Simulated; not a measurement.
Results of a calculation; reference values are marked as such.
Species: Cm51+. Configuration: [Kr] 4d9. Level of theory: Dirac Kohn-Sham, LB94 model potential, spin-unpolarised, spherical densities, finite nucleus; open shells fill j = l - 1/2 first; Fermi nuclear charge, rms radius 5.8153 fm (a radial shooting solver on a logarithmic mesh with Libxc functionals).

Spin-orbit splittings of the eigenvalues, e(l+1/2) - e(l-1/2), with zeta = 2 splitting/(2l+1) and mean radii in bohr:

| shell | occ. | splitting (eV) | zeta (eV) | <r> j=l-1/2 | <r> j=l+1/2 |
|---|---|---|---|---|---|
| 2p | 6 | 4773 | 3182 | 0.04243 | 0.05323 |
| 3p | 6 | ? | ? | 0.1280 | 0.1466 |
| 3d | 10 | 224.5 | 89.80 | 0.1261 | 0.1315 |
| 4p | 6 | 356.2 | 237.5 | 0.2761 | 0.3057 |
| 4d | 9 | 70.33 | 28.13 | 0.2934 | 0.3013 |

Estimate the 3p splitting.

Answer. 1131 eV (zeta = 753.7 eV).

Timing: the calculation behind this took 0.13 s of wall time on one thread (processor not recorded).
